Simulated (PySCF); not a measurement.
In(H)2(Me)(AsH3) (CH8AsIn), SMILES [AsH3].[CH3][InH2] (of its parts, which are bonded in the computed structure), neutral, multiplicity 1.

Geometry optimised at B3LYP-D3(BJ)/def2-SVP. The structure was generated by enumeration; whether it is a known compound was not checked. The def2 effective core potentials stand for the cores of In; spin–orbit coupling is left out.

The numbers are results of PySCF with PBE/def2-TZVP, not measurements.

Symmetry labels are those of the subgroup Cs that the program uses (full group Cs).

Task: List the valence orbital energies around the gap with their symmetry. (An estimate is asked for; the answer gives what the named calculation found.)

Result: 
```json
[
 {"orbital": "HOMO−7", "symmetry": "A'", "energy (eV)": "-9.95"},
 {"orbital": "HOMO−6", "symmetry": "A'", "energy (eV)": "-9.90"},
 {"orbital": "HOMO−5", "symmetry": "A\"", "energy (eV)": "-9.89"},
 {"orbital": "HOMO−4", "symmetry": "A\"", "energy (eV)": "-9.17"},
 {"orbital": "HOMO−3", "symmetry": "A'", "energy (eV)": "-9.15"},
 {"orbital": "HOMO−2", "symmetry": "A'", "energy (eV)": "-7.38"},
 {"orbital": "HOMO−1", "symmetry": "A\"", "energy (eV)": "-6.31"},
 {"orbital": "HOMO", "symmetry": "A'", "energy (eV)": "-6.00"},
 {"orbital": "LUMO", "symmetry": "A'", "energy (eV)": "-1.35"},
 {"orbital": "LUMO+1", "symmetry": "A'", "energy (eV)": "-1.00"},
 {"orbital": "LUMO+2", "symmetry": "A\"", "energy (eV)": "-0.90"},
 {"orbital": "LUMO+3", "symmetry": "A'", "energy (eV)": "-0.24"}
]
```
